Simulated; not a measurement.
Group exchange: C3H11NSi + CH8O2Si2 → C2H11NSi2 + C2H8O2Si

Species: C3H11NSi `C[SiH2]N(C)C`, singlet; CH8O2Si2 `C[SiH](O)O[SiH3]`, singlet; C2H11NSi2 `C[SiH2]N(C)[SiH3]`, singlet; C2H8O2Si `CO[SiH](C)O`, singlet. The partners trade CH3 for SiH3: N–CH3 and O–SiH3 bonds give way to N–SiH3 and O–CH3.

Shapes, held fixed at every level: PBE0-D4/def2-TZVP. Flexible molecules stand in one conformer, not always the lowest. Programs: an electronic-structure code. Electronic energies: no zero-point or thermal term.

| level | kind | ΔE (kJ/mol) | less CCSD(T)/CBS estimate |
| --- | --- | --- | --- |
| HF/def2-TZVPP | Hartree–Fock | +86.9 | +5.4 |
| r2SCAN-D4/def2-TZVPP | meta-GGA | +80.4 | -1.1 |
| B3LYP-D4/def2-TZVPP | global hybrid | +80.1 | -1.4 |
| PBE0-D4/def2-TZVPP | global hybrid | +77.8 | -3.7 |
| wB97M-V/def2-TZVPP | range-separated hybrid | +79.3 | -2.2 |
| B2PLYP/def2-TZVPP | double hybrid | +82.5 | +1.0 |
| MP2/def2-TZVPP | perturbation theory | +84.0 | +2.5 |
| CCSD(T)/CBS estimate | coupled cluster or CI | +81.5 | 0.0 |

The highest level, CCSD(T)/CBS estimate, gives ΔE = +81.5 kJ/mol; the levels span +77.8 to +86.9. The column of differences is taken from that level and isn't an error. No measured value is set beside it here. The CBS estimate extrapolates MP2 from def2-TZVPP and def2-QZVPP and adds CCSD(T) − MP2 in the triple-zeta set, cores frozen.

Timing: 26 of the runs behind this (inputs of 13 to 16 atoms) took 2.1 to 93 s of wall time each (median 4.5 s), on one NVIDIA H100 GPU, with 2 threads of AMD EPYC 7R13. The hosts and some GPUs were shared with other jobs. The program was a development build.
